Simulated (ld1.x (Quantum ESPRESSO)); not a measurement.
# Building the PAW potential for tellurium (PBE, scalar-relativistic).

Input for ld1.x (Quantum ESPRESSO) 7.5:

```
&input
   title='Te', zed=52., rel=1, dft='PBE', iswitch=3,
   config='[Kr] 4d10 5s1.75 5p4.25',
   nld=3, rlderiv=1.65, eminld=-14.0, emaxld=5.0, deld=0.04
 /
 &inputp
   pseudotype=3, lpaw=.true., tm=.true., lloc=-1, rcloc=1.35,
   nlcc=.true., new_core_ps=.true.,
   which_augfun='BESSEL', rmatch_augfun=0.85,
   file_pseudopw='Te.UPF', file_wfcaegen='ae.wfc', file_wfcncgen='nc.wfc', file_beta='beta', file_chi='chi', file_wfcusgen='us.wfc'
 /
6
4S  1  0   2.00   0.00  1.00  1.10  0.0
5S  2  0   1.75   0.00  1.00  1.10  0.0
4P  2  1   6.00   0.00  1.35  1.50  0.0
5P  3  1   4.25   0.00  1.35  1.50  0.0
4D  3  2  10.00   0.00  1.00  1.30  0.0
4D  3  2   0.00  -2.00  1.00  1.30  0.0
 &test
   configts(1)='4s2 4p6 4d10 5s1.75 5p4.25'
 /
```

Command:

```bash
ld1.x < Te.in > Te.out
```

Resulting log (shortened: banner, matrices, multipoles, cross overlaps and the repeated all-electron block are left out):

```
Program LD1 v.7.5
     --------------------------- All-electron run ----------------------------

     Te
     scalar relativistic calculation

     atomic number is 52.00
     dft =PBE   lsd =0 sic =0 latt =0  beta=0.20 tr2=1.0E-14
     Exchange-correlation= PBE
                           (   1   4   3   4   0   0   0)
     mesh =1245 r(mesh) =  99.36066 a.u. xmin = -7.00 dx = 0.01250
     1 Ry =  13.60569312 eV, c = 137.03599908

     n l     nl                  e(Ry)          e(Ha)          e(eV)
     1 0     1S 1( 2.00)     -2324.7377     -1162.3689    -31629.6680
     2 0     2S 1( 2.00)      -356.5199      -178.2599     -4850.7000
     2 1     2P 1( 6.00)      -320.0388      -160.0194     -4354.3492
     3 0     3S 1( 2.00)       -70.9704       -35.4852      -965.6011
     3 1     3P 1( 6.00)       -59.1131       -29.5566      -804.2748
     4 0     4S 1( 2.00)       -12.1087        -6.0543      -164.7466
     4 1     4P 1( 6.00)        -8.4351        -4.2176      -114.7655
     3 2     3D 1(10.00)       -41.1898       -20.5949      -560.4158
     4 2     4D 1(10.00)        -3.0866        -1.5433       -41.9952
     5 0     5S 1( 1.75)        -1.1246        -0.5623       -15.3004
     5 1     5P 1( 4.25)        -0.4479        -0.2240        -6.0941

     final scf error:  4.4E-15 reached in  25 iterations

     Etot =  -13588.801055 Ry,   -6794.400528 Ha, -184885.057064 eV

     Ekin =   14237.944264 Ry,    7118.972132 Ha,  193717.100361 eV
     Encl =  -32870.853685 Ry,  -16435.426842 Ha, -447230.747928 eV
     Eh   =    5395.118680 Ry,    2697.559340 Ha,   73404.329126 eV
     Exc  =    -351.010315 Ry,    -175.505157 Ha,   -4775.738623 eV

     normalization and overlap integrals

     s(1S/1S) =  1.000000  <r> =   0.0278  <r2> =    0.0010  r(max) =   0.0178
     s(2S/2S) =  1.000000  <r> =   0.1198  <r2> =    0.0169  r(max) =   0.1014
     s(2P/2P) =  1.000000  <r> =   0.1048  <r2> =    0.0134  r(max) =   0.0810
     s(3S/3S) =  1.000000  <r> =   0.3221  <r2> =    0.1186  r(max) =   0.2934
     s(3P/3P) =  1.000000  <r> =   0.3202  <r2> =    0.1189  r(max) =   0.2861
     s(4S/4S) =  1.000000  <r> =   0.7646  <r2> =    0.6607  r(max) =   0.7038
     s(4P/4P) =  1.000000  <r> =   0.8210  <r2> =    0.7687  r(max) =   0.7399
     s(3D/3D) =  1.000000  <r> =   0.2968  <r2> =    0.1043  r(max) =   0.2372
     s(4D/4D) =  1.000000  <r> =   0.9713  <r2> =    1.1094  r(max) =   0.8076
     s(5S/5S) =  1.000000  <r> =   2.0807  <r2> =    4.9181  r(max) =   1.7972
     s(5P/5P) =  1.000000  <r> =   2.6578  <r2> =    8.1944  r(max) =   2.1679

     ------------------------ End of All-electron run ------------------------

     --------------------- Generating PAW atomic setup --------------------

      Generating local potential from pseudized AE potential:
      Matching radius rcloc =   1.3500

      Local pseudo, rcloc= 1.348 Estimated cut-off energy=    13.77 Ry

      Computing core charge for nlcc:

       r > 0.50 : true rho core
      Core charge pseudized with two Bessel functions
      Integrated core pseudo-charge :  18.61
      Wfc-us  4S rcutus= 1.104  Estimated cut-off energy=    44.09 Ry
      Wfc-us  5S rcutus= 1.104  Estimated cut-off energy=    85.89 Ry
      Wfc-us  4P rcutus= 1.490  Estimated cut-off energy=    39.72 Ry
      Wfc-us  5P rcutus= 1.490  Estimated cut-off energy=    74.49 Ry
      Wfc-us  4D rcutus= 1.315  Estimated cut-off energy=    68.47 Ry
      Wfc-us  4D rcutus= 1.315  Estimated cut-off energy=    75.87 Ry

     Required augmentation: BESSEL   radius:    0.850000
     Suggested rho cutoff for augmentation: 134.36 Ry

     Estimated PAW energy = -835.899144 Ryd

     ------------------- End of pseudopotential generation -------------------

     Computing logarithmic derivative in   1.65703
     Computing logarithmic derivative in   1.65703
     Computing the partial wave expansion
     R is outside the sphere for l=    0 j= 0.00
     R is outside the sphere for l=    0 j= 0.00
     R is outside the sphere for l=    1 j= 0.00
     R is outside the sphere for l=    1 j= 0.00
     R is outside the sphere for l=    2 j= 0.00
     R is outside the sphere for l=    2 j= 0.00

     ---------------------- Testing the pseudopotential ----------------------

     Te
     scalar relativistic calculation

     atomic number is 52.00   valence charge is 24.00
     dft = SLA  PW   PBX  PBC   lsd =0 sic =0 latt =0  beta=0.20 tr2=1.0E-14
     mesh =1245 r(mesh) =  99.36066 xmin = -7.00 dx = 0.01250

     n l     nl             e AE (Ry)        e PS (Ry)    De AE-PS (Ry)
     1 0     4S   1( 2.00)      -12.10866      -12.10876        0.00010
     2 1     4P   1( 6.00)       -8.43511       -8.43537        0.00026
     3 2     4D   1(10.00)       -3.08659       -3.08674        0.00015
     2 0     5S   1( 1.75)       -1.12456       -1.12475        0.00019
     3 1     5P   1( 4.25)       -0.44791       -0.44783       -0.00009

     eps = 6.5E-15  iter = 27

     Etot =  -13588.801055 Ry,   -6794.400528 Ha, -184885.057064 eV
     Etotps =  -835.899215 Ry,    -417.949608 Ha,  -11372.988206 eV

     Ekin =     690.148971 Ry,     345.074486 Ha,    9389.955110 eV
     Encl =   -1615.269551 Ry,    -807.634775 Ha,  -21976.861819 eV
     Ehrt =     440.230104 Ry,     220.115052 Ha,    5989.635703 eV
     Ecxc =    -351.008740 Ry,    -175.504370 Ha,   -4775.717200 eV
     (Ecc =    -107.518272 Ry,     -53.759136 Ha,   -1462.860619 eV)

     ---------------------- End of pseudopotential test ----------------------
```

The ghost test of this file was not conclusive. Its overlap operator is not positive definite in a basis up to 400 Ry (lowest eigenvalue s -0.25, p -1.06), so the file is unfit for use: the generalised eigenproblem breaks down once the basis is large enough, and its test numbers describe a broken file.

Generation and configuration tests took about 5.2 s on one core of a shared server CPU.

Transferability test of the new file with ld1.x, input:

```
&input
   title='Te', zed=52., rel=1, dft='PBE', iswitch=2,
   config='[Kr] 4d10 5s1.75 5p4.25'
 /
 &test
   file_pseudo='Te.UPF', nconf=8,
   configts(1)='4s2 4p6 4d10 5s1.75 5p4.25',
   configts(2)='4s2 4p6 4d10 5s2 5p4',
   configts(3)='4s2 4p6 4d10 5s2 5p3',
   configts(4)='4s2 4p6 4d10 5s2 5p2',
   configts(5)='4s2 4p6 4d10 5s2 5p0',
   configts(6)='4s2 4p6 4d10 5s0 5p6',
   configts(7)='4s2 4p6 4d9 5s2 5p4',
   configts(8)='4s2 4p6 4d10 5s1 5p5'
 /
```

```bash
ld1.x < Te.test.in > Te.test.out
```

Pseudopotential blocks of its output, shortened (energy terms left out):

```
     ---------------------- Testing the pseudopotential ----------------------

     n l     nl             e AE (Ry)        e PS (Ry)    De AE-PS (Ry)
     1 0     4S   1( 2.00)      -12.10866      -12.10876        0.00010
     2 1     4P   1( 6.00)       -8.43511       -8.43537        0.00026
     3 2     4D   1(10.00)       -3.08659       -3.08674        0.00015
     2 0     5S   1( 1.75)       -1.12456       -1.12475        0.00019
     3 1     5P   1( 4.25)       -0.44791       -0.44783       -0.00009

     eps = 6.5E-15  iter = 27

     Etot =  -13588.801055 Ry,   -6794.400528 Ha, -184885.057064 eV
     Etotps =  -835.899215 Ry,    -417.949608 Ha,  -11372.988207 eV

     ---------------------- End of pseudopotential test ----------------------

          ---------------------- Testing the pseudopotential ----------------------

     n l     nl             e AE (Ry)        e PS (Ry)    De AE-PS (Ry)
     1 0     4S   1( 2.00)      -12.08227      -12.08996        0.00769  !
     2 1     4P   1( 6.00)       -8.40892       -8.41981        0.01090  !
     3 2     4D   1(10.00)       -3.06146       -3.06908        0.00762  !
     2 0     5S   1( 2.00)       -1.11044       -1.11561        0.00518  !
     3 1     5P   1( 4.00)       -0.43754       -0.43598       -0.00157

     eps = 9.3E-15  iter = 24

     Etot =  -13588.969734 Ry,   -6794.484867 Ha, -184887.352059 eV
     Etotps =  -836.068764 Ry,    -418.034382 Ha,  -11375.295033 eV
     dEtot_ae =      -0.168679 Ry
     dEtot_ps =      -0.169549 Ry,   Delta E=       0.000870 Ry

     ---------------------- End of pseudopotential test ----------------------

          ---------------------- Testing the pseudopotential ----------------------

     n l     nl             e AE (Ry)        e PS (Ry)    De AE-PS (Ry)
     1 0     4S   1( 2.00)      -12.74770      -12.76051        0.01282  !
     2 1     4P   1( 6.00)       -9.07404       -9.09238        0.01834  !
     3 2     4D   1(10.00)       -3.72467       -3.73616        0.01148  !
     2 0     5S   1( 2.00)       -1.72300       -1.73201        0.00900  !
     3 1     5P   1( 3.00)       -1.00564       -0.99852       -0.00713  !

     eps = 1.7E-15  iter = 27

     Etot =  -13588.254684 Ry,   -6794.127342 Ha, -184877.623306 eV
     Etotps =  -835.357405 Ry,    -417.678703 Ha,  -11365.616504 eV
     dEtot_ae =       0.546371 Ry
     dEtot_ps =       0.541810 Ry,   Delta E=       0.004561 Ry

     ---------------------- End of pseudopotential test ----------------------

          ---------------------- Testing the pseudopotential ----------------------

     n l     nl             e AE (Ry)        e PS (Ry)    De AE-PS (Ry)
     1 0     4S   1( 2.00)      -13.51021      -13.52989        0.01968  !
     2 1     4P   1( 6.00)       -9.83581       -9.86297        0.02716  !
     3 2     4D   1(10.00)       -4.48250       -4.49706        0.01456  !
     2 0     5S   1( 2.00)       -2.40445       -2.41769        0.01325  !
     3 1     5P   1( 2.00)       -1.63930       -1.62008       -0.01922  !

     eps = 4.1E-15  iter = 25

     Etot =  -13586.937253 Ry,   -6793.468626 Ha, -184859.698745 eV
     Etotps =  -834.052143 Ry,    -417.026071 Ha,  -11347.857500 eV
     dEtot_ae =       1.863802 Ry
     dEtot_ps =       1.847073 Ry,   Delta E=       0.016729 Ry

     ---------------------- End of pseudopotential test ----------------------

          ---------------------- Testing the pseudopotential ----------------------

     n l     nl             e AE (Ry)        e PS (Ry)    De AE-PS (Ry)
     1 0     4S   1( 2.00)      -15.26293      -15.29939        0.03646  !
     2 1     4P   1( 6.00)      -11.58525      -11.62743        0.04218  !
     3 2     4D   1(10.00)       -6.21646       -6.22913        0.01267  !
     2 0     5S   1( 2.00)       -3.91293       -3.93282        0.01990  !
     3 1     5P   1( 0.00)       -3.04765       -2.97990       -0.06775  !

     eps = 7.2E-15  iter = 41

     Etot =  -13582.278844 Ry,   -6791.139422 Ha, -184796.317860 eV
     Etotps =  -829.473893 Ry,    -414.736946 Ha,  -11285.567235 eV
     dEtot_ae =       6.522211 Ry
     dEtot_ps =       6.425323 Ry,   Delta E=       0.096888 Ry

     ---------------------- End of pseudopotential test ----------------------

          ---------------------- Testing the pseudopotential ----------------------

     n l     nl             e AE (Ry)        e PS (Ry)    De AE-PS (Ry)
     1 0     4S   1( 2.00)      -12.28593      -12.23705       -0.04888  !
     2 1     4P   1( 6.00)       -8.61095       -8.51803       -0.09292  !
     3 2     4D   1(10.00)       -3.25492       -3.18272       -0.07220  !
     2 0     5S   1( 0.00)       -1.21726       -1.18112       -0.03614  !
     3 1     5P   1( 6.00)       -0.51619       -0.52154        0.00535  !

     eps = 3.6E-15  iter = 35

     Etot =  -13587.595200 Ry,   -6793.797600 Ha, -184868.650577 eV
     Etotps =  -834.732069 Ry,    -417.366035 Ha,  -11357.108375 eV
     dEtot_ae =       1.205855 Ry
     dEtot_ps =       1.167146 Ry,   Delta E=       0.038708 Ry

     ---------------------- End of pseudopotential test ----------------------

          ---------------------- Testing the pseudopotential ----------------------

     n l     nl             e AE (Ry)        e PS (Ry)    De AE-PS (Ry)
     1 0     4S   1( 2.00)      -13.31520      -13.28369       -0.03150  !
     2 1     4P   1( 6.00)       -9.61700       -9.55891       -0.05810  !
     3 2     4D   1( 9.00)       -4.20658       -4.16477       -0.04181  !
     2 0     5S   1( 2.00)       -1.88482       -1.86008       -0.02474  !
     3 1     5P   1( 4.00)       -1.11336       -1.12487        0.01151  !

     eps = 4.7E-15  iter = 35

     Etot =  -13585.349634 Ry,   -6792.674817 Ha, -184838.098092 eV
     Etotps =  -832.461893 Ry,    -416.230947 Ha,  -11326.221059 eV
     dEtot_ae =       3.451421 Ry
     dEtot_ps =       3.437322 Ry,   Delta E=       0.014099 Ry

     ---------------------- End of pseudopotential test ----------------------

          ---------------------- Testing the pseudopotential ----------------------

     n l     nl             e AE (Ry)        e PS (Ry)    De AE-PS (Ry)
     1 0     4S   1( 2.00)      -12.18612      -12.16227       -0.02385  !
     2 1     4P   1( 6.00)       -8.51198       -8.47497       -0.03701  !
     3 2     4D   1(10.00)       -3.16026       -3.13264       -0.02762  !
     2 0     5S   1( 1.00)       -1.16552       -1.14925       -0.01627  !
     3 1     5P   1( 5.00)       -0.47804       -0.48138        0.00335

     eps = 5.3E-15  iter = 30

     Etot =  -13588.289507 Ry,   -6794.144754 Ha, -184878.097105 eV
     Etotps =  -835.394943 Ry,    -417.697471 Ha,  -11366.127229 eV
     dEtot_ae =       0.511548 Ry
     dEtot_ps =       0.504273 Ry,   Delta E=       0.007275 Ry

     ---------------------- End of pseudopotential test ----------------------
```
